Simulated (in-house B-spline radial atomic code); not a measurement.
Whole-atom quantities along the 37-electron series, configuration [Kr] 4d1. Computed with a B-spline radial code for spherical atoms: non-relativistic Hartree-Fock, average of the configuration, point nuclei.

This level leaves out relativity, spin-orbit splitting included, which matters for heavy ions.

```
  ion    Z  E/Z² (Eh)  Σ<r²> (bohr²)  n(0)/Z³ (bohr⁻³)  Lamb diamagnetic shielding (ppm)  repulsion over attraction
Ir40+   77    -2.6664          2.445           0.71805                           8045.11                   0.094022
Pt41+   78    -2.6735         2.3621           0.71841                           8161.66                   0.092951
Au42+   79    -2.6804         2.2834           0.71876                           8278.21                   0.091902
Hg43+   80    -2.6872         2.2087           0.71911                           8394.75                   0.090876
Tl44+   81    -2.6938         2.1376           0.71944                           8511.29                   0.089872
Pb45+   82    -2.7003         2.0699           0.71977                           8627.82                   0.088889
Bi46+   83    -2.7067         2.0054           0.72009                           8744.36                   0.087926
Po47+   84    -2.7129          1.944           0.72041                           8860.89                   0.086984
At48+   85     -2.719         1.8853           0.72072                           8977.42                    0.08606
Rn49+   86     -2.725         1.8293           0.72102                           9093.95                   0.085156
Fr50+   87    -2.7308         1.7758           0.72131                           9210.48                   0.084269
Ra51+   88    -2.7365         1.7246            0.7216                           9327.01                     0.0834
Ac52+   89    -2.7421         1.6756           0.72189                           9443.53                   0.082549
Th53+   90    -2.7476         1.6287           0.72217                           9560.05                   0.081714
Pa54+   91     -2.753         1.5837           0.72244                           9676.57                   0.080896
 U55+   92    -2.7583         1.5406           0.72271                           9793.09                   0.080093
Np56+   93    -2.7634         1.4993           0.72297                           9909.61                   0.079305
Pu57+   94          ?              ?                 ?                                 ?                          ?
Am58+   95    -2.7735         1.4215           0.72348                           10142.6                   0.077775
Cm59+   96    -2.7784         1.3848           0.72373                           10259.2                   0.077031
Bk60+   97    -2.7831         1.3496           0.72397                           10375.7                   0.076301
Cf61+   98    -2.7878         1.3157           0.72421                           10492.2                   0.075585
Es62+   99    -2.7924         1.2831           0.72445                           10608.7                   0.074881
Fm63+  100          ?              ?                 ?                                 ?                          ?
Md64+  101          ?              ?                 ?                                 ?                          ?
No65+  102    -2.8058         1.1922           0.72513                           10958.2                   0.072846
```

(1) Fill in the row of Pu57+.

(2) Fill in the row of Fm63+.

(3) Fill in the row of Md64+.

(4) With what power of Z does the column «Σ<r²> (bohr²)» change over this range?

## Answers

(1) E/Z² (Eh): -2.7685; Σ<r²> (bohr²): 1.4596; n(0)/Z³ (bohr⁻³): 0.72323; Lamb diamagnetic shielding (ppm): 10026.1; repulsion over attraction: 0.078533.

(2) E/Z² (Eh): -2.797; Σ<r²> (bohr²): 1.2517; n(0)/Z³ (bohr⁻³): 0.72468; Lamb diamagnetic shielding (ppm): 10725.2; repulsion over attraction: 0.074191.

(3) E/Z² (Eh): -2.8014; Σ<r²> (bohr²): 1.2214; n(0)/Z³ (bohr⁻³): 0.7249; Lamb diamagnetic shielding (ppm): 10841.7; repulsion over attraction: 0.073512.

(4) A fit of the logarithm of its size against log Z from Z = 77 to 102 has slope -2.55. Unscreened non-relativistic hydrogenic orbitals would give -2.

Time and hardware: 26 timed runs behind this took 0.04 to 0.14 s of wall time each (median 0.07 s), on one thread (processor not recorded).
